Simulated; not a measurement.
Two structures of CH₄BF₂N, singlet, reached by relaxing down either side of one saddle point (PBE0-D4/def2-TZVP). Energies are electronic, without zero-point energy. Computed with an electronic-structure code (basis: def2-TZVPP and def2-QZVPP); correlated methods freeze the cores. Extrapolation: Hartree–Fock as exp(−7.88 √X), correlation as X^−2.97. First:

```xyz
9
angstrom
B -0.9421 -0.9639 0.3026
F -1.7722 -1.8526 -0.2414
N -0.1329 -0.1619 -0.4945
C 0.8036 0.8334 -0.0278
H -0.1934 -0.2731 -1.4927
F -0.9208 -0.8776 1.6311
H 0.7817 0.8641 1.0608
H 1.8263 0.6010 -0.3387
H 0.5497 1.8305 -0.3992
```

Second:

B1  (-0.762, -0.723, 1.274)
F2  (-1.019, -1.148, -1.868)
N3  (-0.072, -0.049, 0.491)
C4  (0.838, 0.862, -0.099)
H5  (-0.737, -0.815, -1.036)
F6  (-1.509, -1.457, 2.026)
H7  (1.354, 1.447, 0.667)
H8  (1.590, 0.332, -0.689)
H9  (0.317, 1.553, -0.766)
(Å)

Q: Which bonds change from the first to the second?

A: CH₄BF₂N ([CH3][NH][B]([F])[F]) → CH₃BFN ([CH3][N][B][F]) + HF; bonds formed: F2–H5; bonds broken: B1–F2, N3–H5.

Q: Give the saddle point's structure and its height above each. (To be estimated.)

A: Computed: 83.66 kcal/mol above the first and 12.17 kcal/mol above the second (CCSD(T) at an estimated basis limit (MP2 extrapolated from triple and quadruple zeta, plus CCSD(T) − MP2 in triple zeta)).
| atom | x (Å) | y (Å) | z (Å) |
| --- | --- | --- | --- |
| B1 | -0.8030 | -0.7979 | 0.6266 |
| F2 | -1.5239 | -1.6388 | -0.9166 |
| N3 | -0.0415 | -0.0496 | -0.0943 |
| C4 | 0.9447 | 0.9799 | -0.0359 |
| H5 | -0.8247 | -0.9231 | -1.1036 |
| F6 | -1.4064 | -1.3656 | 1.6203 |
| H7 | 1.1860 | 1.2714 | 0.9900 |
| H8 | 1.8693 | 0.6522 | -0.5193 |
| H9 | 0.5996 | 1.8714 | -0.5672 |

No T1 diagnostic of these runs exceeds 0.014.

Labels in which every atom is bracketed show which atoms are joined, not bond orders.

For scale, one of the runs: CCSD(T)/def2-TZVPP, 211 basis functions, launched by `dft run in.yaml --threads 4 --pin off --events-out ev --progress --plain --max-ram 9574MiB`. Time: 94 s of wall clock on 4 CPU threads of an Intel Xeon; the host was shared. Peak host memory: 3.3 GiB.
